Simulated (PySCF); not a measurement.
# Static response to an electric field

Compound: Cu(PH3)(SMe), CH6CuPS (singlet state).
Cartesian coordinates in Å at the PBE0-D3(BJ)/def2-SVP level; atoms count from 1:
```
atom  x, y, z in Å
Cu1    0.320   -0.736    0.185
P2     0.329   -0.772    2.380
H3     0.980    0.265    3.100
H4     0.919   -1.872    3.055
H5    -0.901   -0.748    3.090
S6     0.337   -0.764   -1.966
C7    -0.355    0.878   -2.375
H8    -1.382    1.005   -2.001
H9    -0.387    0.965   -3.472
H10    0.265    1.702   -1.992
```

Level: CAM-B3LYP/def2-SVPD (PySCF), static field, nuclei fixed, core orbitals frozen in the response. The polarisability tensor in these axes (au):

```
x    72.73  -2.57   3.07
y    -2.57  77.76  -7.55
z     3.07  -7.55 118.72
```

Diagonalise the tensor; give its mean and Δα, where Δα² is half the sum of the squared differences of the eigenvalues.

Principal values 71.64, 77.24 and 120.32 au; mean 89.73 au = 13.30 Å³ = 14.79 × 10⁻⁴⁰ C²·m²/J; Δα = 46.13 au (51 % of the mean).

What is the dipole moment, and where does it point?

(-0.39, 0.89, 7.23) D, 7.29 D in size, pointing from the negative to the positive side. Measured along this direction, the outermost atoms are H9 at the negative end and H3 and H5 at the positive end.

In TDDFT the mean static polarisability is Σ f/ω² over all singlet excitations (ω in hartree). How much of it do the 15 lowest give? Their energies (eV) and oscillator strengths: 3.67, 0.0002; 4.23, 0.0713; 4.26, 0.0182; 4.60, 0.0258; 4.81, 0.0252; 5.23, 0.0939; 5.45, 0.0039; 5.59, 0.0066; 5.60, 0.0004; 5.65, 0.0342; 5.71, 0.0689; 5.83, 0.0030; 5.92, 0.0402; 5.92, 0.0190; 5.95, 0.0141.

They add up to 12.19 au, 13.6 % of the 89.73 au; the largest single term is 2.95 au, from the state at 4.23 eV. Terms in order: 0.01, 2.95, 0.74, 0.90, 0.81, 2.54, 0.10, 0.16, 0.01, 0.79, 1.56, 0.07, 0.85, 0.40, 0.29 au. Higher excitations give the rest. The strengths listed sum to 0.425.

Molar refractivity from α?

Lorentz–Lorenz: R = (4π/3)N_A α = 2.5225 cm³/(mol·Å³) × 13.30 Å³ = 33.5 cm³/mol, in the limit of long wavelengths.

Rayleigh depolarisation ratio (linearly polarised light, static tensor)?

ρ = 3Δα²/(45ᾱ² + 4Δα²) = 6384.3/(362336 + 8512.4) = 0.0172.

Geometry: PBE0-D3(BJ)/def2-SVP; no solvent, vibrations or thermal averaging.

Time and hardware: the TDDFT CAM-B3LYP/def2-SVPD run behind this (10 atoms in its input) took 1.7 min on one thread of Arm Neoverse V1, with a peak memory of 0.78 GiB. The host was shared with other jobs, which can slow a run.
